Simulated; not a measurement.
A set of 12 reactions (ligand exchange), with CCSD(T)/CBS values in kJ/mol:

```csv
reaction,ΔE
`C[N](C)[Hf]([NH2])([OH])[Cl]` + NH₃ → `[NH2][Hf]([NH2])([OH])[Cl]` + `CNC`,8.3
`N#C[Si](Cl)(Cl)Cl` + H–F → `N#C[Si](F)(Cl)Cl` + HCl,-45.8
`[SiH3][B]1[O][GeH2]1` + `C=C[SiH2]N` → `C=C[SiH2]N[SiH3]` + `[BH]1[O][GeH2]1`,-57.0
`F[Si@H](Cl)[C@H]1BO1` + `S[SiH2]Cl` → `F[SiH](Cl)S[SiH2]Cl` + `B1CO1`,-59.7
`C[O][Mg][F]` + HBr → `[F][Mg][Br]` + CH₃OH,-88.5
`C=CBC=C` + HCl → `C=CBCl` + `C=C`,-74.0
`BC(F)C[SiH3]` + `N[SiH2][TeH]` → `B[Te][SiH2]N` + `FCC[SiH3]`,-79.1
`C[SiH](N)CN` + H–F → `C[SiH](F)CN` + NH₃,-89.8
`B[CH2][Ga]([CH3])[F]` + `[SiH3]N[SiH2]Cl` → `BN([SiH3])[SiH2]Cl` + `[CH3][Ga]([CH3])[F]`,-85.4
`[NH2][Al]([OH])[SiH3]` + H₂S → `[NH2][Al]([OH])[SH]` + SiH₄,-102.8
`[OH][W]([F])(=[S])=[S]` + HCl → `[F][W](=[S])(=[S])[Cl]` + H₂O,-26.7
`C[SiH](F)[SiH2]O` + `O[SiH](O)S` → `C[SiH](F)S[SiH](O)O` + `O[SiH3]`,-102.4
```

Isolated molecules relaxed with PBE0-D4/def2-TZVP; ΔE leaves out vibrations. CCSD(T)/CBS is the MP2 limit (def2-TZVPP, def2-QZVPP) plus CCSD(T) − MP2 in def2-TZVPP, frozen cores. This one scheme is used for every species. DFT in def2-TZVPP. B3LYP here is the variant with VWN-RPA as its local correlation; programs differ in this. Elements past krypton have def2 core potentials. For Br, Ga, Ge, Hf, Mg, Te, W outer-core shells are correlated without core-valence functions, which leaves a few kJ/mol of doubt a bond. Scalar relativity is left out up to krypton. One conformer a species, not always the lowest.

Q: Give the mean, mean absolute and largest difference (level minus CCSD(T)/CBS, kJ/mol) for: PBE-D4, r2SCAN-D4, B3LYP-D4, ωB97X-V, B2PLYP, PBE, r2SCAN, PBE0, B3LYP, HF/def2-TZVPP, CCSD/def2-TZVPP, CCSD(T)/def2-TZVPP, HF/def2-QZVPP, MP2/CBS(def2). (Best estimate.)

A: the program gave:
```json
{"level": "PBE-D4", "mean": "5.3", "mean absolute": "5.8", "largest": "18.3"}
{"level": "r2SCAN-D4", "mean": "0.6", "mean absolute": "3.8", "largest": "8.7"}
{"level": "B3LYP-D4", "mean": "0.9", "mean absolute": "3.1", "largest": "7.4"}
{"level": "ωB97X-V", "mean": "0.8", "mean absolute": "4.4", "largest": "14.9"}
{"level": "B2PLYP", "mean": "-0.9", "mean absolute": "3.2", "largest": "-8.0"}
{"level": "PBE", "mean": "5.3", "mean absolute": "7.4", "largest": "20.0"}
{"level": "r2SCAN", "mean": "0.4", "mean absolute": "4.4", "largest": "9.0"}
{"level": "PBE0", "mean": "2.5", "mean absolute": "6.0", "largest": "12.1"}
{"level": "B3LYP", "mean": "1.0", "mean absolute": "7.3", "largest": "-12.7"}
{"level": "HF/def2-TZVPP", "mean": "-6.6", "mean absolute": "12.2", "largest": "-22.2"}
{"level": "CCSD/def2-TZVPP", "mean": "0.4", "mean absolute": "3.0", "largest": "8.6"}
{"level": "CCSD(T)/def2-TZVPP", "mean": "0.8", "mean absolute": "2.1", "largest": "-5.1"}
{"level": "HF/def2-QZVPP", "mean": "-6.8", "mean absolute": "12.3", "largest": "-22.4"}
{"level": "MP2/CBS(def2)", "mean": "-3.7", "mean absolute": "6.4", "largest": "-20.0"}
```

The largest T1 diagnostic in the set is 0.022, for `[OH][W]([F])(=[S])=[S]` (customary mark 0.02).

CCSD(T)/CBS is a level of theory with its own doubt, and the functionals carry their triple-zeta basis error, so these figures describe this set and don't rank the functionals.

Wall-clock times of runs on species here (2 to 16 atoms): PBE-D4/def2-TZVPP single point (44 runs), 0.2 to 10 s each on 2 to 4 threads, plus one NVIDIA H100 GPU for 3 of the runs; B3LYP-D4/def2-TZVPP single point (44 runs), 0.25 to 13 s each on 2 to 4 threads, plus one NVIDIA H100 GPU for 3 of the runs; CCSD(T)/def2-QZVPP single point (10 runs), 0.75 to 87 s each on 2 threads, plus one NVIDIA H100 GPU for 2 of the runs; wB97X-V/def2-TZVPP single point (44 runs), 0.4 to 20 s each on 2 to 4 threads, plus one NVIDIA H100 GPU for 3 of the runs; PBE0-D4/def2-TZVP relaxation (44 runs), 0.6 to 96 s each on 2 to 4 threads, plus one NVIDIA H100 GPU for 3 of the runs; PBE0-D4/def2-TZVP vibrational analysis (36 runs), 0.8 s to 11 min each on 2 to 4 threads, plus one NVIDIA H100 GPU for one of the runs. They ran on various AMD EPYC, Arm Neoverse and Intel Xeon processors (where recorded). Some hosts and some GPUs were shared, so the times are rough. The program was a development build.
